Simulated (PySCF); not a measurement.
# Do core-level shifts follow atomic charges?

Species: C7H13NSi.
SMILES with atom numbers: `[CH2:1]=[C:2]([SiH2:3]/[N:4]=[CH:5]/[CH3:6])[CH:7]1[CH2:8][CH2:9]1`

Binding energies: PySCF 2.14.0, delta-SCF UKS SCAN, pcX-2 on the ionised atom, pcseg-1 elsewhere, spin-free X2C. Charges: PBE0/pcSseg-1 ground-state density, for the ionised atom.

```
atom                      environment  C 1s (eV)  Mulliken (e)  IAO (e)  Hirshfeld (e)  ESP (e)
  C1             terminal =CH2 carbon     289.49        -0.119   -0.301         -0.101   -0.409
  C2  fully substituted alkene carbon     289.81        -0.425   -0.259         -0.086   -0.081
  C8       three-membered-ring carbon     290.41        -0.209   -0.286         -0.088   -0.331
  C7                   allylic carbon     290.55        -0.220   -0.124         -0.042   -0.094
  C6                    methyl carbon     290.90        -0.255   -0.439         -0.116   -0.475
  C5                       C=N carbon     291.90        +0.027   +0.087         +0.076   +0.531
```

**Question.** How well does each charge scheme correlate with the binding energies over these sites?

**Answer.** Hirshfeld: r = 0.77, slope 9.2 eV per e; ESP: r = 0.68, slope 1.6 eV per e; IAO: r = 0.60, slope 2.8 eV per e; Mulliken: r = 0.58, slope 3.3 eV per e. Hirshfeld charges have the highest r, on only 6 points.

**Question.** The point-charge model writes a binding energy as kq + V + constant, with V the potential of the other atoms' charges at the site. What does it give with the Hirshfeld charges?

**Answer.** V = Σ 14.40 eV Å × q/r over all other atoms: +0.58 eV at C1, +0.34 eV at C2, +0.73 eV at C8, -0.35 eV at C7, +2.03 eV at C6, -1.55 eV at C5. Fitting binding energy − V to q gives k = 24.5 eV per e and leaves an rms residual of 0.18 eV, against 0.50 eV for the fit on q alone. The model has no term for differences in relaxation between sites.

The unrestricted hole states depart most from a pure doublet (⟨S²⟩ = 0.75; over 0.85 named) for C 1s of C2 (0.86) and C 1s of C5 (0.93), which makes these values less certain. Geometry: PBE0-D3(BJ)/def2-SVP, one conformer, isolated molecule.

Conformer computed: `[CH2:1]=[C:2]([SiH2:3]/[N:4]=[CH:5]/[CH3:6])[CH:7]1[CH2:8][CH2:9]1`: C1–C2–Si3–N4 2°, C2–Si3–N4–C5 -127°, C1–C2–C7–C8 152°.

Run times: of two timed runs behind this (inputs of 22 atoms), the shorter took 83 s of wall time and the longer 6 min, on one thread of Arm Neoverse N1. Among them: PBE0/pcSseg-1 NMR shielding, 83 s. The hosts were shared with other jobs, which can slow a run.
